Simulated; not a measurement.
Results of a calculation; reference values are marked as such.
Np35+, 58 electrons, occupied as [Kr] 4d10 4f12 (the NIST ground configuration). Level of theory: Dirac Kohn-Sham, PBE, spin-unpolarised, spherical densities, finite nucleus; open shells fill j = l - 1/2 first; Fermi nuclear charge, rms radius 5.7436 fm (a radial shooting solver on a logarithmic mesh with Libxc functionals).

Normalised radial functions P(r) = r R(r) (large component), r in bohr:

```
   r/bohr * 4s1/2 (the largest magnitude, 2.05, reaches the edge; | marks zero)
 0.001417                             |    *
 0.002048                             |     *
 0.002935                             |      *
 0.004207                             |       *
 0.006078                             |       *
 0.008711                             |     *
  0.01259                             |  *
  0.01804                          *  |
  0.02607                    *        |
  0.03736                 *           |
  0.05355                       *     |
  0.07737                             |       *
   0.1109                             |                *
   0.1602                             |   *
   0.2297        *                    |
   0.3318  *                          |
   0.4756                *            |
   0.6817                           * |
    0.985                             *
```

4s1/2: eigenvalue -2528.0 eV, 3 radial nodes at r = 0.0152, 0.0633, 0.170 bohr, <r> = 0.309 bohr, 90 % of the charge inside 0.442 bohr.

Cost: the run behind this took 0.12 s of wall time on one thread (processor not recorded).
